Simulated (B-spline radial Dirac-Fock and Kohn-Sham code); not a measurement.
Elastic scattering of 1.17 keV electrons by neutral livermorium

The computed values come from a radial B-spline solver: relativistic (Dirac) partial waves in the static field of the Dirac-Fock atom with Furness-McCarthy exchange, without polarisation or absorption potentials.

| θ (°) | dσ/dΩ (a₀²/sr) | Sherman function |
| --- | --- | --- |
| 0 | 259 | 0.000 |
| 0.5 | 256 | 0.000 |
| 1 | 247 | 0.000 |
| 2 | 217 | 0.000 |
| 4 | 136 | 0.000 |
| 8 | 37.9 | 0.000 |
| 12 | 11.8 | 0.007 |
| 16 | 5.07 | 0.020 |
| 24 | 1.90 | 0.015 |
| 32 | 0.786 | -0.078 |
| 45 | 0.331 | -0.026 |
| 60 | 0.321 | 0.281 |
| 75 | 0.0195 | -0.485 |
| 90 | 0.283 | -0.145 |
| 105 | 0.177 | 0.038 |
| 120 | 0.0469 | -0.481 |
| 135 | 0.300 | -0.135 |
| 150 | 0.0195 | -0.238 |
| 165 | 0.490 | 0.015 |
| 180 | 1.26 | 0.000 |

The total elastic cross section is 12.5 a₀², the first transport cross section 2.64 a₀² and the second, weighted with (3/2) sin²θ, 2.92 a₀². The mean deflection is ⟨1 − cos θ⟩ = 0.210, and 9.9 % of the collisions scatter beyond 90°.

On this grid of angles the cross section has minima near 75°, 120°, 150°, from interference among the few low partial waves with large phase shifts.
